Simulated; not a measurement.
All-electron atom: Fm II in [Hg] 5f12.5 6p5.5 7s1 (fractional occupations, a model configuration).

All-electron calculation, non-relativistic Kohn-Sham, BLYP, spin-polarised, spherical densities, point nucleus; open shells are filled with parallel spins first (spin-orbit coupling, left out, can overturn this in heavy ions); relativity is left out, which matters for an element this heavy. Program: a radial shooting solver on a logarithmic mesh with Libxc functionals.

Energy parts (hartree):
part                       energy
total                 -31288.3099
kinetic                31283.4858
electron-nucleus      -74244.1000
Hartree                12173.1910
exchange-correlation    -500.8867

Orbitals (lengths in bohr, moments of r in powers of bohr):
orbital  occ.  eigenvalue (hartree)       <r^4>      <r>   <1/r>      <r^2>
1s up       1             -4390.166   2.341e-07  0.01511   99.44  0.0003050
1s down     1             -4390.165   2.341e-07  0.01511   99.44  0.0003050
2s up       1             -774.3359  0.00003612  0.06305   23.67   0.004654
2s down     1             -774.3345  0.00003612  0.06305   23.67   0.004654
2p up       3             -751.3547  0.00002227  0.05311   23.72   0.003409
2p down     3             -751.3535  0.00002227  0.05311   23.72   0.003409
3s up       1             -200.3780    0.001132   0.1560   9.389    0.02768
3s down     1             -200.3668    0.001132   0.1560   9.389    0.02768
3p up       3             -188.9159   0.0009728   0.1476   9.360    0.02515
3p down     3             -188.9054   0.0009728   0.1476   9.360    0.02515
3d up       5             -167.4852   0.0006095   0.1274   9.322    0.01887
3d down     5             -167.4773   0.0006095   0.1274   9.322    0.01887
4s up       1             -52.61800     0.02057   0.3279   4.324     0.1208
4s down     1             -52.61306     0.02056   0.3279   4.325     0.1208
4p up       3             -47.16543     0.02076   0.3259   4.254     0.1202
4p down     3             -47.16016     0.02075   0.3259   4.254     0.1201
4d up       5             -36.95154     0.02061   0.3191   4.116     0.1167
4d down     5             -36.94542     0.02060   0.3191   4.116     0.1167
4f up       7             -22.66680     0.01866   0.3004   3.909     0.1044
4f down     7             -22.65771     0.01865   0.3004   3.909     0.1044
5s up       1             -11.50081      0.3350   0.6625   2.058     0.4900
5s down     1             -11.46595      0.3345   0.6622   2.059     0.4896
5p up       3              -9.27765      0.3955   0.6859   1.969     0.5275
5p down     3              -9.24184      0.3948   0.6856   1.971     0.5270
5d up       5              -5.32950      0.6068   0.7486   1.770     0.6359
5d down     5              -5.29181      0.6059   0.7482   1.771     0.6353
5f up       7              -0.69127       3.630    1.035   1.284      1.305
5f down   5.5              -0.65257       3.734    1.038   1.282      1.316
6s up       1              -1.64166       9.992    1.527  0.8417      2.611
6s down     1              -1.60900       10.14    1.532  0.8388      2.628
6p up       3              -1.05013       17.88    1.737  0.7349      3.409
6p down   2.5              -1.02126       18.23    1.745  0.7311      3.440
7s up       1              -0.29759       529.3    4.123  0.2987      18.99

The highest occupied level is 7s up at -8.098 eV. The spin density at the nucleus is 11.38 e/bohr^3 (1s -0.03, 2s -0.11, 3s -0.24, 4s -0.02, 5s -0.78, 6s 0.94, 7s 11.62). Summed over all electrons, <r^2> = 73.95 bohr^2, which gives a Langevin (diamagnetic) susceptibility term of -58.6 x 10^-6 cm^3/mol. The density falls to 0.001 e/bohr^3 at r = 4.61 bohr.

Cost: the calculation behind this took 0.33 s of wall time on one thread (processor not recorded).
